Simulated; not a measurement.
The numbers below are computed, except where a source is named.
All-electron atom: Hs in [Rn] 5f14 6d5 7s2 7f1 (not the ground configuration). Code: a radial shooting solver on a logarithmic mesh with Libxc functionals. Model: Dirac Kohn-Sham, PBE, spin-unpolarised, spherical densities, finite nucleus; open shells fill j = l - 1/2 first; Fermi nuclear charge, rms radius 5.97 fm (estimated from 0.836 A^(1/3) + 0.57 fm).

Normalised radial functions P(r) = r R(r) (large component), r in bohr:

```
   r/bohr * 5f5/2, o 6p3/2, + 5f7/2 (the largest magnitude, 1.23, reaches the edge; | marks zero, & curves that meet)
 0.003879                             &o
 0.006956                             &o
  0.01237                             &  o
  0.02201                             &   o
  0.03947                             |& o
  0.07021                         o   |   &
   0.1249                          o  |           &
    0.224                             |       o    &
   0.3984                 *+ o        |
   0.7088  &                          | o
    1.271                +*           |                     o
    2.261                           & |       o
    4.022                             &
    7.212                             &
    12.83                             &
    22.82                             &
    40.93                             &
     72.8                             &
```

5f5/2: eigenvalue -52.682 eV, 1 radial node at r = 0.318 bohr, <r> = 0.793 bohr, 90 % of the charge inside 1.21 bohr. 6p3/2: eigenvalue -48.671 eV, 4 radial nodes at r = 0.0509, 0.142, 0.316, 0.686 bohr, <r> = 1.36 bohr, 90 % of the charge inside 1.96 bohr. 5f7/2: eigenvalue -48.194 eV, 1 radial node at r = 0.324 bohr, <r> = 0.814 bohr, 90 % of the charge inside 1.25 bohr.

Time and hardware: the calculation behind this took 0.31 s of wall time on one thread (processor not recorded).
